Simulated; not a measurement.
The numbers below are computed, except where a source is named.
Polarisability of neutral uranium, [Rn] 5f3 6d1 7s2, at imaginary frequency. Level of theory: non-relativistic Kohn-Sham, PBE, spin-polarised, spherical densities, point nucleus; open shells are filled with parallel spins first (spin-orbit coupling, left out, can overturn this in heavy ions); relativity is left out, which matters for an element this heavy (a radial shooting solver on a logarithmic mesh with Libxc functionals). Response by self-consistent Sternheimer equations with the Hartree and adiabatic LDA kernel.

w (hartree),alpha1(iw) (bohr^3)
0.00266,235.3
0.0143,230.6
0.0360,207.9
0.0697,159.7
0.118,104.1
0.186,62.46
0.280,37.39
0.413,23.09
0.605,14.61
0.892,9.154
1.35,5.431
2.12,2.938
3.59,1.385
6.94,0.5064
17.5,0.1136

Static values: alpha1 = 235.5 bohr^3 (34.90 angstrom^3; uncoupled 491.6). Recommended static value: 129 bohr^3 (Schwerdtfeger and Nagle, 2023 table).

The run behind this needed 2.6 s of wall time on one thread (processor not recorded).
